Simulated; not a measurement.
Isolated molecules relaxed with PBE0-D4/def2-TZVP; ΔE leaves out vibrations. CBS: MP2 limit from def2 TZ/QZ plus the TZ coupled-cluster correction, frozen cores. This one scheme is used for every species. One conformer a species, not always the lowest.

Reaction (ligand exchange at the Si–O bond): `O[Si](F)(F)F` + tert-butylamine → `CC(C)(C)N[Si](F)(F)F` + H₂O

`O[Si](F)(F)F`:

```xyz
6

O     0.024   -1.223    0.357
Si   -0.149    0.284   -0.165
F     1.021    0.728   -1.117
F    -0.194    1.325    1.013
F    -1.497    0.360   -0.955
H     0.795   -1.474    0.867
```

`CC(C)(C)N`:

Z-matrix (Å, degrees):
```
C
C 1 1.523
H 1 1.092 2 111.0
H 1 1.092 2 110.3 3 -120.7
H 1 1.094 2 110.8 3 119.7
C 2 1.523 1 110.0 3 61.6
C 2 1.530 1 109.8 3 -59.2
N 2 1.464 1 107.4 3 178.2
H 6 1.092 2 110.3 1 59.1
H 6 1.094 2 110.8 1 178.8
H 6 1.092 2 111.0 1 -61.6
H 7 1.094 2 110.6 1 -179.3
H 7 1.094 2 111.7 1 60.5
H 7 1.094 2 110.6 1 -59.7
H 8 1.014 2 110.0 1 179.4
H 8 1.014 2 110.0 1 62.3
```

`CC(C)(C)N[Si](F)(F)F`:

Cartesian coordinates in Å:
```
C 1.595 0.609 -0.496
C 0.370 -0.254 -0.202
C 0.776 -1.720 -0.094
C -0.659 -0.086 -1.312
N -0.226 0.158 1.073
Si -1.595 1.069 1.367
F -1.619 2.477 0.648
F -2.944 0.381 0.921
F -1.675 1.320 2.922
H 2.334 0.514 0.304
H 1.311 1.660 -0.573
H 2.071 0.307 -1.432
H 1.500 -1.863 0.714
H 1.239 -2.064 -1.021
H -0.095 -2.344 0.115
H -0.968 0.958 -1.414
H -1.544 -0.698 -1.125
H -0.229 -0.393 -2.267
H 0.360 -0.031 1.871
```

H₂O:

Z-matrix (Å, degrees):
```
O
H 1 0.960
H 1 0.960 2 105.1
```

| species | MP2/def2-TZVPP energy (Eh) |
| --- | --- |
| `O[Si](F)(F)F` | -664.25821 |
| `CC(C)(C)N` | -213.34208 |
| `CC(C)(C)N[Si](F)(F)F` | -801.26282 |
| H₂O | -76.32349 |

Q: Work out ΔE.

A: ΔE = (-801.26282) + (-76.32349) − (-664.25821) − (-213.34208) = 0.01398 Eh = +0.38 eV. CCSD(T)/CBS gives +0.36 eV.

Largest T1 diagnostic among the species: 0.011.

At CCSD(T), def2-SVP lies −0.05 eV from the extrapolated value and def2-TZVPP +0.03 eV. The D4 term adds −0.15 eV with B3LYP and −0.09 eV with PBE0; it sums over pairs of atoms, weighted by their polarisabilities, and B3LYP, whose exchange is more repulsive, gets the larger term.

B3LYP here is the variant with VWN-RPA as its local correlation; programs differ in this.

Wall-clock times of runs on species here (3 to 19 atoms): PBE0-D4/def2-TZVPP single point (4 runs), 0.2 to 15 s each on 2 to 5 threads, plus one NVIDIA H100 GPU for one of the runs; CCSD(T)/def2-SVP single point (4 runs), 0.15 to 15 s each on 2 to 5 threads, plus one NVIDIA H100 GPU for one of the runs; PBE0-D4/def2-TZVP vibrational analysis (3 runs), 0.8 s to 5.1 min each on 2 to 4 threads; CCSD(T)/def2-TZVPP single point (4 runs), 0.3 s to 10 min each on 2 to 5 threads, plus one NVIDIA H100 GPU for one of the runs. The processor was AMD EPYC 7R13 (where recorded). Some hosts and some GPUs were shared with other jobs. The program was a development build.
